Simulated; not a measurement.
Trial structure: GeH3O4 (intended: SMILES [O][Ge]([OH])([OH])[OH]), torsions set: O3-Ge2-O4-H7 = 120 deg, O3-Ge2-O5-H8 = 90 deg.

```xyz
8

O     -1.6539     0.7859     0.1212
Ge    -0.1372     0.1160     0.1347
O     -0.5784    -0.8693    -1.2866
O      1.2247     1.0669    -0.2887
O      0.3040    -0.8859     1.4366
H     -1.5026    -1.1133    -1.3718
H      1.1114     2.0152    -0.2355
H      1.2319    -1.1153     1.4899
```
Charge 0, spin multiplicity 2.

Level of theory: PBE0/def2-TZVP, unrestricted.

After 18 energy evaluations the energy has fallen by 51.8 kJ/mol and the intended bonds are there. The end point (C1): minimum. The set torsions now read 34, 105°.

Final geometry:
```xyz
8

O     -1.7631     0.7833     0.6207
Ge    -0.1890     0.0852     0.1452
O     -0.4798    -0.5923    -1.4496
O      1.1539     1.1979    -0.0101
O      0.2321    -1.0329     1.4212
H     -1.2970    -1.0959    -1.5011
H      1.1739     1.6445    -0.8607
H      1.1689    -0.9897     1.6341
```

At the end point <S²> = 0.75. Bonds are judged by distance (1.2 times the sum of covalent radii, 1.32 for bridging hydrogen, 1.5 where pieces are held stiffly; atoms across a flat four-ring of two O, N, S or halogen bridges, and doubly bridged s-block atoms, are not joined).
